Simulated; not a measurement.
Relaxation of CH$_{5}$NSi$_{2}$ (9 atoms, charge 0, multiplicity 1), to a largest force component of 0.015 eV/Å in at most 40 steps.

These are results of RKS PBE0-D4/def2-SVP, not measurements.

```xyz
9
Properties=species:S:1:pos:R:3:forces:R:3
N 3.093 -1.429 0.244 0.29 -0.28 0.09
Si 1.860 -0.512 -0.014 -0.43 0.56 -0.21
C 0.400 0.617 -0.344 -0.10 -0.34 0.17
Si -1.270 -0.132 0.236 0.56 0.33 -0.23
H 0.344 0.835 -1.417 0.11 -0.06 -0.23
H 0.559 1.577 0.162 0.16 0.13 0.17
H -1.020 -1.448 0.828 -0.03 -0.48 0.23
H -1.855 0.785 1.219 -0.23 0.24 0.37
H -2.144 -0.239 -0.936 -0.33 -0.10 -0.36
```

Question: Where does it end, and by what steps?

Answer: The run converged. The force dipped under the threshold on the way, but the program's further checks kept it going. After 15 steps the energy has fallen by 0.109 eV; H8 moved furthest, 0.96 Å.

```json
{"step": "0", "energy less start (eV)": "0.0000", "largest force component (eV/Å)": "0.563", "accepted": "yes"}
{"step": "1", "energy less start (eV)": "-0.0341", "largest force component (eV/Å)": "0.207", "accepted": "yes"}
{"step": "2", "energy less start (eV)": "-0.0371", "largest force component (eV/Å)": "0.057", "accepted": "yes"}
{"step": "3", "energy less start (eV)": "-0.0379", "largest force component (eV/Å)": "0.021", "accepted": "yes"}
{"step": "4", "energy less start (eV)": "-0.0396", "largest force component (eV/Å)": "0.007", "accepted": "yes"}
{"step": "5", "energy less start (eV)": "-0.0401", "largest force component (eV/Å)": "0.011", "accepted": "yes"}
{"step": "6", "energy less start (eV)": "-0.0432", "largest force component (eV/Å)": "0.228", "accepted": "yes"}
{"step": "7", "energy less start (eV)": "-0.0513", "largest force component (eV/Å)": "0.191", "accepted": "yes"}
{"step": "8", "energy less start (eV)": "-0.0738", "largest force component (eV/Å)": "0.161", "accepted": "yes"}
{"step": "9", "energy less start (eV)": "-0.0819", "largest force component (eV/Å)": "0.271", "accepted": "yes"}
{"step": "10", "energy less start (eV)": "-0.0942", "largest force component (eV/Å)": "0.261", "accepted": "yes"}
{"step": "11", "energy less start (eV)": "-0.1070", "largest force component (eV/Å)": "0.022", "accepted": "yes"}
{"step": "12", "energy less start (eV)": "-0.1086", "largest force component (eV/Å)": "0.005", "accepted": "yes"}
{"step": "13", "energy less start (eV)": "-0.1091", "largest force component (eV/Å)": "0.031", "accepted": "yes"}
{"step": "14", "energy less start (eV)": "-0.1092", "largest force component (eV/Å)": "0.018", "accepted": "yes"}
{"step": "15", "energy less start (eV)": "-0.1093", "largest force component (eV/Å)": "0.002", "accepted": "yes"}
```

```xyz
9
Properties=species:S:1:pos:R:3
N 2.950 -1.622 -0.471
Si 1.828 -0.542 -0.314
C 0.434 0.675 -0.114
Si -1.258 -0.123 0.235
H 0.381 1.275 -1.039
H 0.703 1.356 0.712
H -1.177 -0.909 1.498
H -2.272 0.964 0.372
H -1.620 -1.019 -0.900
```

Whether the end is a true minimum wasn't checked by a vibrational analysis.

Run time: 55 s on 1 thread of Arm Neoverse V2, on a shared host, peak memory 0.17 GiB.
